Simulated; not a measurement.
Reaction (substitution at a C–C bond): `CC(=O)CC=O` + `CCBS` → `CCBSC` + `O=CCC=O`

Gas-phase electronic energies from the program, PBE0-D4/def2-TZVP geometries. CBS: MP2 limit from def2 TZ/QZ plus the TZ coupled-cluster correction, frozen cores. This one scheme is used for every species. Each species was taken in one conformer, which may not be the lowest.

| species | HF/def2-QZVPP energy (Eh) |
| --- | --- |
| `CC(=O)CC=O` | -304.81950 |
| `CCBS` | -502.12281 |
| `CCBSC` | -541.16814 |
| `O=CCC=O` | -265.75560 |

(1) Work out ΔE.

Largest T1 diagnostic among the species: 0.016.

Results:

(1) ΔE = (-541.16814) + (-265.75560) − (-304.81950) − (-502.12281) = 0.01857 Eh = +48.8 kJ/mol. CCSD(T)/CBS gives +42.4 kJ/mol.

In def2-TZVPP, CCSD(T) changes the Hartree–Fock value by −4.7 kJ/mol (the triples alone add −1.2 kJ/mol) and MP2 changes it by −5.6 kJ/mol. From PBE to PBE0 (25 % exact exchange), in def2-TZVPP and without D4, ΔE moves by +3.0 kJ/mol.

Wall times of runs on species here: PBE0-D4/def2-TZVP vibrational analysis (3 runs), 1.9 to 5.7 min each. They ran on 2 to 4 threads of Intel Xeon 6975P-C (where recorded). Some shared hosts; development build.
